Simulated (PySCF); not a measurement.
## Electron correlation in Sn⁺ (tin, charge +1)

[Kr] 4d10 5s1 5p1 5d1, one real determinant (an excited configuration). Calculation: PySCF 2.14, in aug-cc-pwCVTZ-PP with ECP28MDF (8s7p6d4f1g, 96 functions); scalar relativity through the core potential. Frozen: 4s2 4p6 4d10; 3 electrons correlated.

```csv
level,correlation energy (mhartree)
CCSD,-22.57
(T),-4.36
CCSD(T),-26.93
```

Diagnostics: T1 = 0.038, D1 = 0.0862, largest double amplitude 0.575.

The real determinant used has ⟨L²⟩ near 8 against 12 for a pure F term, so it mixes terms. The outer electron is Rydberg-like, and this basis confines it to a smaller radius and binds it less than a complete one would. T1 exceeds 0.03, a sign that the reference determinant is poor. A double-excitation amplitude exceeds 0.15, a sign of near-degeneracy.

Cost of the coupled-cluster step: roughly 14 core-seconds, for 3 correlated electrons.

Iterations:

```
CC2 = 0
CCSD nocc = (np.int64(3), np.int64(0)), nmo = (87, 87)
frozen orbitals [[0, 1, 2, 3, 4, 5, 6, 7, 8], [0, 1, 2, 3, 4, 5, 6, 7, 8]]
max_cycle = 100
direct = 0
conv_tol = 1e-08
conv_tol_normt = 1e-06
diis_space = 8
diis_start_cycle = 0
Init t2, MP2 energy = -0.00880971134501624
Init E_corr(UCCSD) = -0.00880971135340904
cycle = 1  E_corr(UCCSD) = -0.0119235455726123  dE = -0.00311383422  norm(t1,t2) = 0.0422606
cycle = 2  E_corr(UCCSD) = -0.013272952833544  dE = -0.00134940726  norm(t1,t2) = 0.0286476
cycle = 3  E_corr(UCCSD) = -0.0148127110386497  dE = -0.00153975821  norm(t1,t2) = 0.024421
cycle = 4  E_corr(UCCSD) = -0.0157113038504228  dE = -0.000898592812  norm(t1,t2) = 0.0219008
cycle = 5  E_corr(UCCSD) = -0.019216926647342  dE = -0.0035056228  norm(t1,t2) = 0.0207169
cycle = 6  E_corr(UCCSD) = -0.02097465255813  dE = -0.00175772591  norm(t1,t2) = 0.0141612
cycle = 7  E_corr(UCCSD) = -0.0239071367066757  dE = -0.00293248415  norm(t1,t2) = 0.00654672
cycle = 8  E_corr(UCCSD) = -0.0221982896421612  dE = 0.00170884706  norm(t1,t2) = 0.00610536
cycle = 9  E_corr(UCCSD) = -0.0225366985743002  dE = -0.000338408932  norm(t1,t2) = 0.00166117
cycle = 10  E_corr(UCCSD) = -0.0225735442560301  dE = -3.68456817e-05  norm(t1,t2) = 0.000161238
cycle = 11  E_corr(UCCSD) = -0.0225760142219867  dE = -2.46996596e-06  norm(t1,t2) = 1.0803e-05
cycle = 12  E_corr(UCCSD) = -0.0225722520696571  dE = 3.76215233e-06  norm(t1,t2) = 1.78556e-05
cycle = 13  E_corr(UCCSD) = -0.0225719996538996  dE = 2.52415758e-07  norm(t1,t2) = 1.14226e-06
cycle = 14  E_corr(UCCSD) = -0.0225719988239489  dE = 8.2995066e-10  norm(t1,t2) = 5.81657e-08
UCCSD converged
E(UCCSD) = -212.6380380967966  E_corr = -0.02257199882394893
UCCSD(T) correction = -0.00436006711867317
```

The reference is one real determinant that mixes LS terms of this configuration.
